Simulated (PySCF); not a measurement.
**Electric field gradients and quadrupole coupling constants**

Compound: C₇H₁₃BO₂.
Numbering: `[CH3:1][CH2:2][C@:3]12[CH2:4][C@:5]([B:6]([OH:7])[OH:8])([CH2:9]1)[CH2:10]2` (hydrogens: H11, H12, H13 on C1; H14, H15 on C2; H16, H17 on C4; H18 on O7; H19 on O8; H20, H21 on C9; H22, H23 on C10)

Geometry (PBE0-D3(BJ)/def2-SVP, Å), atoms numbered from 1 in this order:
```
atom  x, y, z in Å
C1    -2.7398    0.6918   -1.1567
C2    -2.1670    0.5673    0.2465
C3    -0.7071    0.2043    0.2550
C4     0.1897   -0.0205    1.4929
C5     1.1321   -0.2532    0.2782
B6     2.6480   -0.6643    0.2636
O7     3.3682   -0.4927   -0.8741
O8     3.2702   -1.2112    1.3506
C9     0.4716    1.0013   -0.3553
C10   -0.0462   -1.0573   -0.3506
H11   -2.2152    1.4703   -1.7327
H12   -3.8084    0.9537   -1.1372
H13   -2.6378   -0.2532   -1.7127
H14   -2.2965    1.5159    0.7963
H15   -2.7233   -0.1965    0.8177
H16    0.3977    0.8651    2.1172
H17   -0.0520   -0.8998    2.1157
H18    4.2758   -0.7981   -0.7648
H19    2.6792   -1.2789    2.1063
H20    0.7104    1.9690    0.1161
H21    0.5164    1.0695   -1.4535
H22   -0.2911   -2.0212    0.1264
H23   -0.0398   -1.1434   -1.4487
```

Field gradients from the PBE0/pcSseg-1 density (PySCF, non-relativistic), principal values in atomic units, ordered |Vxx| ≤ |Vyy| ≤ |Vzz|:

```tsv
atom	Vxx	Vyy	Vzz
B6	-0.1123	-0.2480	0.3603
O7	-0.5558	-0.8220	1.3778
O8	-0.5176	-0.8434	1.3609
```

Find the asymmetry η = (Vxx − Vyy)/Vzz and the couplings χ = eQV/h (234.96 MHz × Q in barn × V in au), with Q(11B) = 0.04059 b, Q(17O) = −0.0256 b.

```csv
atom,environment,nucleus,η,χzz (MHz),χxx (MHz),χyy (MHz)
B6,three-coordinate boron,11B,0.38,3.436,-1.071,-2.366
O7,boron-bound oxygen,17O,0.19,-8.29,3.34,4.94
O8,boron-bound oxygen,17O,0.24,-8.19,3.11,5.07
```

What is Vzz at B6 in SI units (1 au = 9.71736 × 10²¹ V/m²)?

0.3603 au = 3.501 × 10²¹ V/m².

What couplings would deuterons (Q(2H) = 0.00286 b) have in place of the hydrogens, at this geometry?

| atom | bonded to | bond length (Å) | Vzz (au) | η | χzz (kHz) |
| --- | --- | --- | --- | --- | --- |
| H11 | C1 | 1.101 | 0.2906 | 0.02 | 195 |
| H12 | C1 | 1.100 | 0.2937 | 0.02 | 197 |
| H13 | C1 | 1.101 | 0.2910 | 0.02 | 196 |
| H14 | C2 | 1.104 | 0.2841 | 0.02 | 191 |
| H15 | C2 | 1.104 | 0.2841 | 0.02 | 191 |
| H16 | C4 | 1.103 | 0.2880 | 0.05 | 194 |
| H17 | C4 | 1.104 | 0.2871 | 0.04 | 193 |
| H18 | O7 | 0.964 | 0.4662 | 0.06 | 313 |
| H19 | O8 | 0.962 | 0.4726 | 0.06 | 318 |
| H20 | C9 | 1.103 | 0.2892 | 0.04 | 194 |
| H21 | C9 | 1.101 | 0.2903 | 0.05 | 195 |
| H22 | C10 | 1.103 | 0.2884 | 0.04 | 194 |
| H23 | C10 | 1.102 | 0.2897 | 0.05 | 195 |

One conformer (not necessarily the lowest) at the PBE0-D3(BJ)/def2-SVP geometry, without solvent, vibrations or thermal averaging. With so small a basis the couplings can be 20 % off.

The run behind these numbers computed NMR shieldings as well. Time: 40 s; peak memory 1.2 GiB. Hardware: Arm Neoverse V2, one thread, no GPU (shared host).
